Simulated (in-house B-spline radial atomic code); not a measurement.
**Ionising Ac LXXIV (Ac73+) with different functionals**

Computed with a B-spline radial code for spherical atoms: scalar-relativistic (spin-free X2C) Hamiltonian, Fermi nucleus of rms radius 5.66974 fm, spin-polarised at highest spin, spherical fractional occupations for the functionals, the average over the highest-spin determinants for Hartree-Fock. The ionisation energy is the difference of two self-consistent energies, [Ne] 3s2 3p4 → [Ne] 3s2 3p3, without Breit or QED terms; ε is the level of the shell that loses the electron (its least bound occupied spin orbital). There is no spin-orbit coupling in this Hamiltonian.

Hybrids are left out here: with spherical fractional occupations of an open shell their exact exchange keeps a self-interaction that integer-occupation calculations don't have.

```csv
method,rung,ΔSCF (eV),-ε(3p) (eV)
Hartree-Fock,Hartree-Fock,9536.9,9537.8
PW91,GGA,9541.7,9467.3
RPBE,GGA,9539.5,9465.8
BP86,GGA,9542.4,9467.9
SCAN,meta-GGA,9536.5,9465.3
revTPSS,meta-GGA,9537.8,9464.8
```

(1) Among the functionals, which spreads more, the ΔSCF values or the orbital energies?

(2) How do they compare with the NIST value?

## Answers

(1) The ΔSCF values: ΔSCF values span about 5.8 eV and the orbital energies 3.1 eV.

(2) NIST lists 9290 eV ± 90 (tabulated theory, ground level to ground level). Errors run from +246.5 to +252.4 eV. The correlated functionals all miss on the same side by more than they spread, so the cause is common to them (spin-orbit coupling, Breit-QED terms, multiplet and fine-structure energies, or a listed next ion that isn't the cheapest removal here) and closeness doesn't rank the functionals. Hartree-Fock also lacks correlation.

Time and hardware: 6 timed runs behind this took 0.1 to 0.18 s of wall time each (median 0.12 s), on one thread (processor not recorded).
